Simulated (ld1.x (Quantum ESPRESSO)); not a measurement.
## Logarithmic derivatives: Bi, PAW

bismuth (Bi), PAW, made with ld1.x (Quantum ESPRESSO) 7.5 (PBE, scalar-relativistic). Core [Kr] 4d10 4f14, reference 5s2 5p6 5d10 6s2 6p1 (charge +2). Waves: 5s (bound): rcut 1.35, rcutus 1.50 bohr; 6s (bound): rcut 1.35, rcutus 1.50 bohr; 5p (bound): rcut 1.55, rcutus 1.65 bohr; 6p (bound): rcut 1.55, rcutus 1.65 bohr; 5d (bound): rcut 1.05, rcutus 1.25 bohr; 5d channel at -2.75 Ry: rcut 1.05, rcutus 1.25 bohr; 5f channel at 0.4 Ry: rcut 1.15, rcutus 1.30 bohr; 5f channel at 1.25 Ry: rcut 1.15, rcutus 1.30 bohr. Local part: all-electron potential smoothed inside 1.20 bohr (lloc = -1). Core correction: a·sin(br)/r model core, default radius (ld1.x builds one for every PAW set, though the input has nlcc=.false.). Augmentation charge: BESSEL, radius 0.95 bohr.

The phase is arctan(r·u′/u) with u = r·R(r), unwrapped; energies in Ry, scanned from -15 to 5 Ry. A pole is an energy at which the radial function vanishes at the test radius. The pseudo phase is shifted by a multiple of π to meet the all-electron one at the reference energy, and phase errors are pseudo minus all-electron; the curves can meet again beyond the range given. Levels narrower than the energy grid can be missing from the lists of poles. n/a: not evaluated, since a narrow level or a reset projector energy made the automatic matching unsafe.

For each channel, where are the poles, and over which energies does the pseudopotential scatter like the atom?

```tsv
channel	radius (bohr)	reference energy (Ry)	poles, all-electron	poles, pseudo	unbroken range about the reference energy with phases within 0.05 rad	phase error 1 Ry above the reference energy (rad)
s	1.80	-2.26	-12.78, 4.43	-12.78, 4.43	the whole range	+0.000
p	1.80	-1.41	-8.00	-8.01	the whole range	-0.005
d	1.80	-3.27	-2.12	-2.12	below 4.0	-0.000
f	1.80	0.40	4.40	4.38	n/a	n/a
```

The ghost test of this file was not conclusive. Its overlap operator is not positive definite in a basis up to 400 Ry (lowest eigenvalue p -0.11), so the file is unfit for use: the generalised eigenproblem breaks down once the basis is large enough, and its test numbers describe a broken file.

Phases in the s channel:

```
E (Ry)  all-electron  pseudo
-15.00         1.386   1.386
-14.04         1.360   1.360
-13.08         0.962   0.962
-12.12        -1.717  -1.717
-11.16        -1.753  -1.753
-10.20        -1.775  -1.775
 -9.24        -1.797  -1.797
 -8.28        -1.822  -1.822
 -7.32        -1.853  -1.853
 -6.36        -1.897  -1.897
 -5.40        -1.961  -1.961
 -4.44        -2.067  -2.067
 -3.48        -2.274  -2.274
 -2.52        -2.765  -2.765
 -1.56        -3.654  -3.654
 -0.60        -4.203  -4.203
  0.36        -4.432  -4.432
  1.32        -4.548  -4.548
  2.28        -4.618  -4.618
  3.24        -4.667  -4.667
  4.20        -4.704  -4.704
```

The run behind this needed 2.5 s (wall time) on one thread (processor not recorded).
